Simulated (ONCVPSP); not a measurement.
**Bk (Z = 97), ONCV: configuration errors across variants**

* Element: Bk
* Generator: ONCVPSP 4.0.1
* Type: optimised norm-conserving Vanderbilt (ONCV)
* Functional: PBE
* Relativity: scalar-relativistic
* Frozen core: [Xe] 4f14 5d10
* Valence charge: 19
* Reference configuration: 5f8 6s2 6p6 6d1 7s2
* Partial waves: 6s+7s: rc 2.20 bohr, ncon 3, nbas 6, qcut 5.6 1/bohr, 2 projectors; 6p: rc 2.60 bohr, ncon 3, nbas 6, qcut 4.2 1/bohr, 2 projectors, debl 0.7 Ha; 6d: rc 3.55 bohr, ncon 4, nbas 8, qcut 3.5 1/bohr, 3 projectors, debl 2.4 Ha; 5f: rc 1.20 bohr, ncon 4, nbas 9, qcut 12.2 1/bohr, local
* Local potential: the f channel
* Core correction: Teter function, fcfact 4.5, rcfact 1.65

In the p channel the program set the typed energies aside and used -0.975, 0.250 Ha.

All-electron excitation energies from the reference (eV): (1) 5f9 6s2 6p6 6d0 7s2 -4.216; (2) 5f9 6s2 6p6 6d0 7s1 2.309; (3) 5f9 6s2 6p6 6d0 7s0 14.487; (4) 5f9 6s2 6p6 6d1 7s1 -1.172.

A true bound ghost makes a file unfit for plane-wave use even where its test errors are small: the radial tests pick states by their node count and pass the ghost by.

Errors AE − PS in meV (a dash: test not solved or not reliable):

```csv
change,(1),(2),(3),(4),bound ghosts,GHOST(+) flags above zero
base,-101,-103,-109,-58,"s, p",d
"core correction Teter function, fcfact 4.5, rcfact 1.02",-91,-89,-82,-46,"s, p",d
"core correction Teter function, fcfact 4.5, rcfact 1.18",-93,-91,-85,-48,"s, p",d
"core correction Teter function, fcfact 4.5, rcfact 1.42",-97,-96,-91,-51,"s, p",d
"core correction Teter function, fcfact 4.5, rcfact 1.66",-101,-103,-110,-58,"s, p",d
"core correction Teter function, fcfact 4.5, rcfact 1.96",-109,-134,-233,-74,"s, p",d
```

Problem. Give the same row for: core correction Teter function, fcfact 4.5, rcfact 1.76.

Solution. -103, -110, -133, -62; bound ghosts: s, p; GHOST(+) flags above zero: d.

Cost: 7 timed runs behind this took 8.4 to 10 s of wall time each (median 8.9 s), on one thread (processor not recorded).
